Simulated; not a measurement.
Reactions of `C=CCC1BC1`.

Calculated with an electronic-structure code (gas phase, PBE0-D4/def2-TZVP geometries, no zero-point term in ΔE). CBS: MP2 limit from def2 TZ/QZ plus the TZ coupled-cluster correction, frozen cores. This one scheme is used for every species, atoms too. Functionals use def2-TZVPP. No spin–orbit coupling; open shells (•) take unrestricted orbitals. Spin–orbit coupling would lower the free atoms: a little for B, C. Each species was taken in one conformer, which may not be the lowest.

| reaction | CCSD(T)/CBS(def2) (kcal/mol) |
| --- | --- |
| `C=CCC1BC1` + `CCCCO` → `C=COCCCC` + `CC1BC1` | 2.5 |
| `C=CCC1BC1` + HCl → `ClC1BC1` + `C=CC` | 6.1 |
| `C=CCC1BC1` + H₂O → `OC1BC1` + `C=CC` | 14.7 |
| `C=CCC1BC1` → B• + 5 C• + 9 H• | ? |
| `C=CCC1BC1` + H₂ → `CC1BC1` + `C=C` | -11.9 |
| `C=CCC1BC1` + `BN[SiH2][SiH3]` → `BN(C=C)[SiH2][SiH3]` + `CC1BC1` | ? |
| `C=CCC1BC1` + NH₃ → `NCC1BC1` + `C=C` | 10.6 |

Fill in the missing values. (An estimate is asked.)

Computed: `C=CCC1BC1` → B• + 5 C• + 9 H•: +1459.0 kcal/mol; `C=CCC1BC1` + `BN[SiH2][SiH3]` → `BN(C=C)[SiH2][SiH3]` + `CC1BC1`: +2.4 kcal/mol.

Largest T1 diagnostic: 0.014, for B•.

Wall times of runs on species here: PBE0-D4/def2-TZVP vibrational analysis (12 runs), 0.15 s to 4 min each. They ran on 2 to 4 threads of various AMD EPYC, Arm Neoverse and Intel Xeon processors (where recorded), plus one NVIDIA H100 GPU for one of the runs. Some shared hosts and GPUs; development build.
